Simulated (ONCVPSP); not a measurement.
# Scattering properties, ONCV potential for Te

```json
{
 "Element": "tellurium",
 "Generator": "ONCVPSP 4.0.1",
 "Type": "optimised norm-conserving Vanderbilt (ONCV)",
 "Functional": "PBEsol",
 "Relativity": "scalar-relativistic",
 "Frozen core": "[Kr]",
 "Valence charge": "16",
 "Reference configuration": "4d10 5s2 5p3.5 (charge +0.5)",
 "Partial waves": "5s: rc 1.85 bohr, ncon 5, nbas 8, qcut 3 1/bohr, 2 projectors, debl 3.5 Ha; 5p: rc 1.65 bohr, ncon 4, nbas 8, qcut 5 1/bohr, 2 projectors, debl 2.6 Ha; 4d: rc 1.30 bohr, ncon 3, nbas 8, qcut 14.1 1/bohr, local; f scattering state at 0.16 Ha: rc 1.45 bohr, ncon 3, nbas 8, qcut 7.8 1/bohr, 1 projector",
 "Local potential": "the d channel",
 "Core correction": "polynomial model core, fcfact 0.7"
}
```

The phase is arctan(r·R′/R) of the radial function R(r), unwrapped; energies in Ha, scanned from -3 to 5 Ha. A pole is an energy at which the radial function vanishes at the test radius. The pseudo phase is shifted by a multiple of π to meet the all-electron one at the reference energy, and phase errors are pseudo minus all-electron; the curves can meet again beyond the range given. Levels narrower than the energy grid can be missing from the lists of poles.

Task: For each channel, where are the poles, and over which energies does the pseudopotential scatter like the atom?

Result:

```
channel  radius (bohr)  reference energy (Ha)  poles, all-electron  poles, pseudo  unbroken range about the reference energy with phases within 0.05 rad  phase error 1 Ha above the reference energy (rad)
      s           1.87                  -0.71                 1.66           1.66                                                              below 4.6                                             -0.000
      p           1.67                  -0.36                 4.41    -2.65, 4.48                                                             above -2.1                                             +0.002
      d           1.32                  -1.69                -0.37          -0.37                                                        the whole range                                             +0.000
      f           1.47                   0.16                 2.39           2.76                                                              below 2.2                                             +0.023
```

Note: ghosts flagged at negative energy: s at -114.9 eV, p at -74.0 eV; GHOST(+) flags only above 600 eV. A true bound ghost makes a file unfit for plane-wave use.

Phases in the s channel:

```tsv
E (Ha)	all-electron	pseudo
-2.98	1.159	1.158
-2.54	1.064	1.063
-2.10	0.898	0.897
-1.66	0.559	0.557
-1.22	-0.126	-0.127
-0.78	-0.815	-0.815
-0.34	-1.160	-1.160
0.10	-1.330	-1.330
0.54	-1.429	-1.430
0.98	-1.496	-1.497
1.42	-1.547	-1.548
1.86	-1.590	-1.590
2.30	-1.629	-1.629
2.74	-1.669	-1.669
3.18	-1.714	-1.714
3.62	-1.770	-1.772
4.06	-1.852	-1.859
4.50	-1.989	-2.022
4.94	-2.281	-2.462
```

The ONCVPSP run behind this took 4.3 s of wall time on one thread (processor not recorded).
